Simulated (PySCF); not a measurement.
F2GaH3OS, neutral, multiplicity 1. Atoms are numbered in the order given.

```xyz
8

Ga     0.4257     0.1833    -0.2072
F      0.9970     1.5404     0.7435
F      1.1991    -1.3662     0.1028
O     -0.2641     0.4607    -1.8283
H     -0.1675     1.3702    -2.1288
S     -1.7062    -0.6031     0.9289
H     -2.2398    -0.8235    -0.2954
H     -1.1441    -1.8329     0.9958
```
Charge 0, spin multiplicity 1.

The structure is a stationary point at PBE0-D3(BJ)/def2-SVP. Other conformers were not sampled.

Calculation: C-PCM-M06-2X/def2-SVP (PySCF 2.14.0).

The values are the electrostatic part of the solvation free energy, E(continuum) − E(gas) at the gas-phase geometry, in a cavity of scaled van der Waals radii (PySCF's table); cavitation and dispersion terms are not included. A continuum can't describe solvent molecules that bind to the metal. In vacuum the orbital gap is 10.85 eV. The dipole moment in vacuum is 3.94 D.

### Question
Estimate the values in water (ε = 78.36), ethylethanoate (ε = 5.99), methanol (ε = 32.61). (Estimate from the structure and the level; the computed values follow.)

### Answer

```
solvent             ε  ΔG(elec) (kcal/mol)  dipole (D)  gap (eV)
--------------  -----  -------------------  ----------  --------
water           78.36                -14.2        4.56     10.70
ethylethanoate   5.99                -11.8        4.44     10.76
methanol        32.61                -13.9        4.54     10.71
```
